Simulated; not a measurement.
**A geometry optimisation of C4H10AlN with PBE-D3(BJ)/def2-SVP**

The starting geometry of this gas-phase singlet was optimised with GFN2-xTB.

```xyz
16

C    -1.1273   -1.9801    3.1616
C    -1.3591   -0.8118    2.5654
C     1.7335   -0.8574    0.9158
C    -0.3178    1.9570    1.0262
Al    0.0473    0.0452    1.4651
N    -0.7115    1.0577   -0.1398
H    -1.8448   -2.4871    3.7971
H    -0.1840   -2.4944    3.0346
H    -2.3362   -0.3586    2.7484
H     1.5644   -1.7328    0.2803
H     2.4152   -0.1980    0.3689
H     2.2872   -1.2212    1.7872
H     0.2081    2.8481    0.6717
H    -1.2502    2.3045    1.4858
H     0.0418    1.0868   -0.8221
H    -1.5531    1.3683   -0.6219
```

Question: Predict what becomes of its bonds when it is optimised with PBE-D3(BJ)/def2-SVP.

Answer: It keeps its bonds.

The energy falls by 0.17 eV over 16 steps:

| step | E − E(last) (eV) |
| --- | --- |
| 1 | 0.172 |
| 3 | 0.026 |
| 4 | 0.019 |
| 6 | 0.007 |
| 8 | 0.002 |
| 9 | 0.001 |
| 11 | 0.001 |
| 13 | 0.000 |
| 14 | 0.000 |
| 16 | 0.000 |

Final geometry (Å):

```xyz
16

C    -1.1657   -2.0715    3.0152
C    -1.3334   -0.8223    2.5244
C     1.7658   -0.7872    1.0436
C    -0.2483    1.9890    0.9834
Al    0.0623    0.1033    1.4909
N    -0.7686    1.0650   -0.1209
H    -1.9333   -2.5967    3.6156
H    -0.2366   -2.6467    2.8409
H    -2.3029   -0.3386    2.7660
H     1.6079   -1.8269    0.6857
H     2.3322   -0.2465    0.2560
H     2.4342   -0.8524    1.9288
H     0.5526    2.6459    0.5969
H    -1.0673    2.6052    1.3982
H    -0.3026    1.1854   -1.0280
H    -1.7827    1.1211   -0.2722
```

No frequencies were run, so the end isn't proven a minimum. Run with an electronic-structure code, 21 s on 2 threads of Intel(R) Xeon(R) 6975P-C (Granite Rapids), on a shared host.
